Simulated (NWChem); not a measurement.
System: InH₃OF₂; SMILES of its parts O.[F][InH][F]

NWChem input:

```
start job
memory heap 200 mb stack 900 mb global 1100 mb
geometry units angstroms noautoz
  In    -0.403936    -0.223454     0.000000
  H     -1.556324    -1.476183     0.000000
  F      0.218880     0.865438    -1.570937
  F      0.218880     0.865438     1.570937
  O      1.919146    -0.480964     0.000000
  H      1.919009     0.138382    -0.775094
  H      1.919009     0.138382     0.775094
end
basis spherical
  * library def2-svp
end
ecp
  In library def2-ecp
end
dft
  xc b3lyp
  iterations 150
  mulliken
end
task dft gradient
```

Excerpt of the output:

```
             Northwest Computational Chemistry Package (NWChem) 7.3.0
             --------------------------------------------------------

 CS  symmetry detected

                             Geometry "geometry" -> ""
                             -------------------------

 Output coordinates in angstroms (scale by  1.889725989 to convert to a.u.)

  No.       Tag          Charge          X              Y              Z
 ---- ---------------- ---------- -------------- -------------- --------------
    1 In                  49.0000    -0.44852982    -0.16889323     0.00000000
    2 H                    1.0000    -1.73403243    -1.28460424     0.00000000
    3 F                    9.0000     0.29237749     0.84335275     1.57093700
    4 F                    9.0000     0.29237749     0.84335275    -1.57093700
    5 O                    8.0000     1.83106716    -0.68508989     0.00000000
    6 H                    1.0000     1.90033063    -0.06962904     0.77509400
    7 H                    1.0000     1.90033063    -0.06962904    -0.77509400

 Effective nuclear repulsion energy (a.u.)     420.2950911062

      Symmetry information
      --------------------

 Group name             Cs
 Group number              2
 Group order               2
 No. of unique centers     5

                                 NWChem DFT Module
                                 -----------------

 Summary of "ao basis" -> "ao basis" (spherical)
 ------------------------------------------------------------------------------
       Tag                 Description            Shells   Functions and Types
 ---------------- ------------------------------  ------  ---------------------
 In                         def2-svp                10       26   4s4p2d
 H                          def2-svp                 3        5   2s1p
 F                          def2-svp                 6       14   3s2p1d
 O                          def2-svp                 6       14   3s2p1d

      Symmetry analysis of basis
      --------------------------

        a'         51
        a"         32

            General Information
            -------------------
          SCF calculation type: DFT
          Wavefunction type:  closed shell.
          No. of atoms     :     7
          No. of electrons :    50
           Alpha electrons :    25
            Beta electrons :    25
          Charge           :     0
          Spin multiplicity:     1
          Use of symmetry is: on ; symmetry adaption is: on
          Maximum number of iterations: 150
          AO basis - number of functions:    83
                     number of shells:    37
          Convergence on energy requested:  1.00D-06
          Convergence on density requested:  1.00D-05
          Convergence on gradient requested:  5.00D-04

              XC Information
              --------------
                         B3LYP Method XC Potential
                     Hartree-Fock (Exact) Exchange  0.200
                        Slater Exchange Functional  0.800 local
                    Becke 1988 Exchange Functional  0.720 non-local
              Lee-Yang-Parr Correlation Functional  0.810
                  VWN I RPA Correlation Functional  0.190 local

             Grid Information
             ----------------
          Grid used for XC integration:  medium
          Radial quadrature: Mura-Knowles
          Angular quadrature: Lebedev.
          Tag              B.-S. Rad. Rad. Pts. Rad. Cut. Ang. Pts.
          ---              ---------- --------- --------- ---------
          In                  1.55      123           9.0       590
          H                   0.35       45          11.0       434
          F                   0.50       49           9.0       434
          O                   0.60       49          10.0       434
          Grid pruning is: on
          Number of quadrature shells:   311
          Spatial weights used:  Erf1

      Superposition of Atomic Density Guess
      -------------------------------------

 Sum of atomic energies:        -492.82431552

      Non-variational initial energy
      ------------------------------

 Total energy =    -464.091882
 1-e energy   =   -1148.520171
 2-e energy   =     468.191213
 HOMO         =      -0.438940
 LUMO         =      -0.038039

      Symmetry analysis of molecular orbitals - initial
      -------------------------------------------------

  Numbering of irreducible representations:

     1 a'          2 a"

  Orbital symmetries:

     1 a'          2 a"          3 a'          4 a'          5 a'
     6 a"          7 a'          8 a'          9 a"         10 a'
    11 a'         12 a"         13 a'         14 a'         15 a"
    16 a"         17 a'         18 a'         19 a"         20 a'
    21 a"         22 a"         23 a'         24 a'         25 a'
    26 a'         27 a'         28 a"         29 a'         30 a'
    31 a"         32 a'         33 a'         34 a"         35 a'

     ---------------------------------------------
      Total Density - Mulliken Population Analysis
     ---------------------------------------------

    Atom       Charge   Shell Charges
 -----------   ------   -------------------------------------------------------
    1 In  21    19.60   2.59 -0.60  0.67  0.34  3.24  2.75  0.43  0.11  9.72  0.35
    2 H    1     0.97   0.56  0.41  0.01
    3 F    9     9.78   1.99  1.16  0.81  3.58  2.24  0.00
    4 F    9     9.78   1.99  1.16  0.81  3.58  2.24  0.00
    5 O    8     8.55   1.99  1.10  0.62  2.97  1.87  0.00
    6 H    1     0.65   0.51  0.09  0.06
    7 H    1     0.65   0.51  0.09  0.06

   convergence    iter        energy       DeltaE   RMS-Dens  Diis-err
 ---------------- ----- ----------------- --------- --------- ---------
 d= 0,ls=0.0,diis     1   -466.6010286106 -6.83D+02  2.89D-02  1.24D+00
 d= 0,ls=0.0,diis     2   -466.1768808204  4.24D-01  1.78D-02  6.25D+00
 d= 0,ls=0.0,diis     3   -466.7532723782 -5.76D-01  2.13D-03  4.42D-02
 d= 0,ls=0.0,diis     4   -466.7544608662 -1.19D-03  1.03D-03  3.18D-02
 d= 0,ls=0.0,diis     5   -466.7573546938 -2.89D-03  1.26D-04  2.99D-04
  Resetting Diis
 d= 0,ls=0.0,diis     6   -466.7573823044 -2.76D-05  3.33D-05  4.16D-06
 d= 0,ls=0.0,diis     7   -466.7573828699 -5.65D-07  1.30D-05  4.23D-07
 d= 0,ls=0.0,diis     8   -466.7573828915 -2.16D-08  5.88D-06  2.35D-07

         Total DFT energy =     -466.757382891478
      One electron energy =    -1151.397733501062
           Coulomb energy =      515.906979272782
    Exchange-Corr. energy =      -47.503703927097
 Nuclear repulsion energy =      216.237075263900

 Numeric. integr. density =       50.000001372890

                  Occupations of the irreducible representations
                  ----------------------------------------------

                     irrep           alpha         beta
                     --------     --------     --------
                     a'               16.0         16.0
                     a"                9.0          9.0

                       DFT Final Molecular Orbital Analysis
                       ------------------------------------

 Vector   23  Occ=2.000000D+00  E=-3.439022D-01  Symmetry=a'
              MO Center=  6.9D-01,  3.8D-01, -1.2D-13, r^2= 3.4D+00
   Bfn.  Coefficient  Atom+Function         Bfn.  Coefficient  Atom+Function
  ----- ------------  ---------------      ----- ------------  ---------------
    36      0.348467  3 F  py                50      0.348467  4 F  py
    63      0.323121  5 O  px                39     -0.245425  3 F  py
    53     -0.245425  4 F  py                66      0.235935  5 O  px
    64     -0.150999  5 O  py                35     -0.147421  3 F  px
    49     -0.147421  4 F  px                67     -0.113029  5 O  py

 Vector   24  Occ=2.000000D+00  E=-3.434650D-01  Symmetry=a"
              MO Center=  2.8D-01,  8.2D-01,  1.7D-13, r^2= 3.0D+00
   Bfn.  Coefficient  Atom+Function         Bfn.  Coefficient  Atom+Function
  ----- ------------  ---------------      ----- ------------  ---------------
    37      0.398081  3 F  pz                51      0.398081  4 F  pz
    40     -0.287722  3 F  pz                54     -0.287722  4 F  pz
    36     -0.241081  3 F  py                50      0.241081  4 F  py
    39      0.177307  3 F  py                53     -0.177307  4 F  py
    18     -0.098191  1 In d -1              16     -0.076321  1 In pz

 Vector   25  Occ=2.000000D+00  E=-3.392721D-01  Symmetry=a'
              MO Center= -2.5D-02,  3.0D-01,  5.0D-14, r^2= 3.9D+00
   Bfn.  Coefficient  Atom+Function         Bfn.  Coefficient  Atom+Function
  ----- ------------  ---------------      ----- ------------  ---------------
    35      0.318703  3 F  px                49      0.318703  4 F  px
    38     -0.223574  3 F  px                52     -0.223574  4 F  px
    27     -0.205225  2 H  s                 36      0.199714  3 F  py
    50      0.199714  4 F  py                28     -0.197644  2 H  s
    19     -0.139520  1 In d  0              39     -0.139551  3 F  py

[...]

                         DFT ENERGY GRADIENTS

    atom               coordinates                        gradient
                 x          y          z           x          y          z
   1 In     -0.847598  -0.319162   0.000000   -0.002773  -0.003396   0.000000
   2 H      -3.276846  -2.427550   0.000000   -0.001439  -0.001325   0.000000
   3 F       0.552513   1.593706   2.968640    0.002259   0.002726   0.004138
   4 F       0.552513   1.593706  -2.968640    0.002259   0.002726  -0.004138
   5 O       3.460215  -1.294632   0.000000    0.002035  -0.013158   0.000000
   6 H       3.591104  -0.131580   1.464715   -0.001170   0.006214   0.005906
   7 H       3.591104  -0.131580  -1.464715   -0.001170   0.006214  -0.005906
```

Level: B3LYP/def2-SVP with def2 effective core potentials on In. Structure relaxed at the PBE-D3(BJ)/def2-SVP level. def2 effective core potentials on In; no spin-orbit coupling.
